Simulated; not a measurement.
Starting geometry of a relaxation: AlGaF4, start arrangement: direct bond, ends eclipsed.

```xyz
6

Al     0.0000     0.0000    -1.2167
Ga     0.0000     0.0000     1.2133
F      1.5415     0.0000    -2.1067
F     -1.5415     0.0000    -2.1067
F      1.5502     0.0000     2.1083
F     -1.5502     0.0000     2.1083
```
Charge 0, spin multiplicity 1.

Method: PBE-D3(BJ)/def2-TZVP, restricted.

After 7 energy evaluations the energy has fallen by 9.74 kcal/mol and the network of the start is kept, and the end is planar, 5 bonds (1 Al with 3 neighbours, 4 F with 1 neighbour, 1 Ga with 3 neighbours), SMILES [F][Al]([F])[Ga]([F])[F]. The end point (C2v): probably a shallow saddle point (one imaginary mode, 24i cm⁻¹).

Final geometry:
Bond lengths (Å): Al1–Ga2 2.487, Al1–F3 1.653, Al1–F4 1.653, Ga2–F5 1.769, Ga2–F6 1.769; angles (°): Ga2–Al1–F3 119.7, Ga2–Al1–F4 119.7, F3–Al1–F4 120.7, Al1–Ga2–F5 124.3, Al1–Ga2–F6 124.3, F5–Ga2–F6 111.4.

Another start of this set ends 24.8 kcal/mol lower at this level (three-dimensional, 5 bonds (1 Al with 4 neighbours, 4 F with 1 neighbour, 1 Ga with 2 neighbours); C3v). Bonds are judged by distance (1.2 times the sum of covalent radii, 1.32 for bridging hydrogen, 1.5 where pieces are held stiffly; atoms across a flat four-ring of two O, N, S or halogen bridges, and doubly bridged s-block atoms, are not joined).
